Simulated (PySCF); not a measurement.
Trends in electronic spectra. Computed with TDDFT PBE0/def2-SVPD, vertical, gas phase, core orbitals frozen in the response (PySCF 2.14.0, density-fitted response routines). Geometries: GFN2-xTB; one conformer of each isolated species. Triplets are in the Tamm–Dancoff approximation.

Task: Rank by computed lowest singlet excitation energy, highest first.
A. `C=NC[C@@H]1C[C@@H]1S`
B. `S=C(N)CC1CC1`
C. `N#C[C@]12C=C[C@H]1C=C2`
D. `F/C=C1C=C\1C(F)(F)F`
E. `C=C(/C=N\C)SC`
F. `CO/C(F)=C(\F)C(=O)Cl`

Result: C (5.39 eV), A (4.86 eV), F (4.67 eV), E (4.20 eV), D (3.73 eV), B (3.41 eV).

```
                SMILES  S1 (eV)  HOMO (eV)  first f ≥ 0.01 (nm)  T1 (eV)  f (S1)    S1 mainly
N#C[C@]12C=C[C@H]1C=C2     5.39      -7.73                    –     3.83   0.000    H→L (97%)
  C=NC[C@@H]1C[C@@H]1S     4.86      -6.52                  198     4.06   0.001  H-1→L (84%)
  CO/C(F)=C(\F)C(=O)Cl     4.67      -7.57                  239     3.19   0.000  H-1→L (96%)
         C=C(/C=N\C)SC     4.20      -6.47                  295     3.33   0.021    H→L (67%)
   F/C=C1C=C\1C(F)(F)F     3.73      -6.76                  332     2.74   0.022    H→L (99%)
          NC(=S)CC1CC1     3.41      -6.01                  241     3.07   0.000    H→L (99%)
```

H and L stand for HOMO and LUMO; a dash means that no computed state gives the value.

- `N#C[C@]12C=C[C@H]1C=C2`: Löwdin shares by element: HOMO carbon 87% or more; LUMO carbon 70% or more (atoms not listed hold the other 30%).
- `C=NC[C@@H]1C[C@@H]1S`: Löwdin shares by element: HOMO sulfur 71%, carbon 15% or more, hydrogen 6% or more; LUMO carbon 38% or more, nitrogen 36%, hydrogen 16% or more.
- `CO/C(F)=C(\F)C(=O)Cl`: Löwdin shares by element: HOMO carbon 46% or more, oxygen 15% or more, fluorine 14% or more (atoms not listed hold the other 25%); LUMO carbon 45% or more, oxygen 30% (atoms not listed hold the other 25%).
- `C=C(/C=N\C)SC`: Löwdin shares by element: HOMO sulfur 50%, carbon 35% or more; LUMO carbon 55% or more, nitrogen 20% (atoms not listed hold the other 25%).
- `F/C=C1C=C\1C(F)(F)F`: Löwdin shares by element: HOMO carbon 70% or more, fluorine 14% or more (atoms not listed hold the other 16%); LUMO carbon 78% or more, hydrogen 6% or more (atoms not listed hold the other 16%).
- `NC(=S)CC1CC1`: S1 has the pattern of n→π* at C=S.

Cost: 6 timed runs behind this (TDDFT PBE0/def2-SVPD; inputs of 11 to 16 atoms) needed 30 to 67 s of wall time each (median 47 s), on one thread of various AMD EPYC and Arm Neoverse processors (where recorded). Some hosts were shared with other jobs, which can slow a run.
